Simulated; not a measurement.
Input (CCSD(T,full)/cc-pwCVTZ):
A basis named .json is the Basis Set Exchange file of that set.

Input:
```yaml
crystal:
  periodic: [false, false, false]
  atoms:
    - {symbol: C, position_ang: [-2.63274307, -0.29139094, -0.22177699]}
    - {symbol: C, position_ang: [-1.15382349, -0.42222108, -0.58585437]}
    - {symbol: C, position_ang: [-0.32048590, 0.82129737, -0.22804780]}
    - {symbol: C, position_ang: [1.14692349, 0.68901353, -0.51042971]}
    - {symbol: C, position_ang: [1.96995171, -0.05611019, 0.30528580]}
    - {symbol: O, position_ang: [1.66994984, -0.69651074, 1.35820230]}
    - {symbol: H, position_ang: [-2.75174753, -0.11854350, 0.85211213]}
    - {symbol: H, position_ang: [-3.20515367, -1.18889632, -0.47895226]}
    - {symbol: H, position_ang: [-3.09433055, 0.55660060, -0.74030290]}
    - {symbol: H, position_ang: [-0.70970128, -1.27046692, -0.06003602]}
    - {symbol: H, position_ang: [-1.04969547, -0.62413953, -1.65806017]}
    - {symbol: H, position_ang: [-0.47126566, 1.00442873, 0.84611696]}
    - {symbol: H, position_ang: [-0.74492372, 1.68815579, -0.75628548]}
    - {symbol: H, position_ang: [1.56674638, 1.15765651, -1.39521880]}
    - {symbol: H, position_ang: [3.04153646, -0.07624140, -0.03005359]}
basis:
  gaussian:
    orbitals: cc-pwCVTZ.json
total_charge: -1
magnetization: {spin_polarized: false}
correlation: {method: ccsd_t, frozen_orbitals: {C: 0, H: 0, O: 0}}
```

End of the output:

```
integrals: 5.42 GiB planned
2218 factors; integrals over basis functions are off by at most 9.0e-4 eV
2.28 GiB of device memory are held for the factors and their scratch space
mean field: 2.42 GiB planned
mean field evaluation 1: about -7329.3013 eV, gradient 3.7e1 eV
mean field evaluation 2: about -7329.8304 eV, gradient 3.7e1 eV
mean field evaluation 4: about -7333.4602 eV, gradient 6.7e0 eV
mean field evaluation 8: about -7333.5718 eV, gradient 3.8e-1 eV
mean field evaluation 16: about -7333.5729 eV, gradient 3.1e-6 eV
mean field -7333.57288860 eV, -269.5038327818 hartree, gradient 3.1e-6 eV, S^2 0.000000; 0 other end points of the search recorded, 0 dependent functions left out
reference -7333.57288860 eV, -269.5038327818 hartree; 24, 24 occupied and 360, 360 virtual orbitals, 2218 factors
second order -38.22978573 eV of doubles, -0.00000000 eV of singles
coupled cluster: 37.28 GiB planned
cycle   1  -38.59228086 eV  change   -3.6e-1 eV  update   1.3e-1
cycle   2  -39.39378258 eV  change   -8.0e-1 eV  update   4.2e-2
cycle   3  -39.60229946 eV  change   -2.1e-1 eV  update   2.3e-2
cycle   4  -39.59487755 eV  change    7.4e-3 eV  update   6.7e-3
cycle   5  -39.58816196 eV  change    6.7e-3 eV  update   3.4e-3
cycle   6  -39.58956124 eV  change   -1.4e-3 eV  update   1.2e-3
cycle   7  -39.58963527 eV  change   -7.4e-5 eV  update   5.0e-4
cycle   8  -39.58932586 eV  change    3.1e-4 eV  update   1.8e-4
cycle   9  -39.58926894 eV  change    5.7e-5 eV  update   8.3e-5
cycle  10  -39.58934640 eV  change   -7.7e-5 eV  update   3.8e-5
cycle  11  -39.58929356 eV  change    5.3e-5 eV  update   1.9e-5
perturbative correction -1.48077526 eV, -0.0544174871 hartree
Total energy: -7374.64295742 eV, -271.0131299725 hartree
```
